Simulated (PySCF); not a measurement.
C8H8O.
Geometry (GFN2-xTB, Å), atoms numbered from 1 in this order:
```
atom  x, y, z in Å
C1     2.588   -1.238    0.059
C2     1.887   -0.260    0.071
C3     1.160    0.939    0.135
C4    -0.135    1.168   -0.175
C5    -0.624    2.496   -0.018
C6    -1.045    3.612    0.115
O7    -1.097    0.340   -0.649
C8    -0.849   -1.045   -0.779
C9    -0.951   -1.779    0.554
H10    3.171   -2.108    0.027
H11    1.729    1.792    0.485
H12   -1.404    4.590    0.234
H13   -1.632   -1.394   -1.459
H14    0.128   -1.219   -1.242
H15   -0.161   -1.460    1.229
H16   -1.914   -1.574    1.015
H17   -0.857   -2.848    0.389
```

Method used: PySCF 2.14.0, density-fitted response routines, TDDFT PBE0/def2-SVPD, vertical, gas phase, core orbitals frozen in the response.

Lowest singlets, with some entries withheld (?).

| state | ν̃ (cm⁻¹) | f | main configurations (H = HOMO, L = LUMO) |
| --- | --- | --- | --- |
| S1 | ? | 0.419 | H→L (93%) |
| S2 | 41640 | 0.022 | ? |
| S3 | 43790 | ? | ? |
| S4 | 44300 | 0.0002 | H-2→L (86%) |
| S5 | ? | ? | H→L+2 (49%), H→L+3 (40%) |
| S6 | 49080 | ? | ? |

Q: What stands in place of each question mark?

A: 
- S1: ν̃ = 37870 cm⁻¹
- S2: H-1→L (92%)
- S3: f = 0.0001; H→L+1 (83%)
- S5: ν̃ = 46940 cm⁻¹; f = 0.0001
- S6: f = 0.075; H-3→L (84%)

Q: Where do the lowest triplets lie (Tamm–Dancoff)?

A: T1 2.81 eV, H→L (96%); T2 4.80 eV, H-1→L (72%). E(S1) − E(T1) = +1.89 eV.

Q: How far apart are S2 and S4, in eV and cm⁻¹?

A: 5.492 − 5.163 = 0.329 eV, or about 2660 cm⁻¹.

Q: What is the mean static polarisability from the same response equations?

A: 104.7 au (15.52 Å³), with principal values 65.6, 90.3 and 158.3 au.

One conformer stands for the species.

Time and hardware: the TDDFT PBE0/def2-SVPD run behind this (17 atoms in its input) took 52 s on one thread of Arm Neoverse V2, with a peak memory of 1 GiB. The host was shared with other jobs.
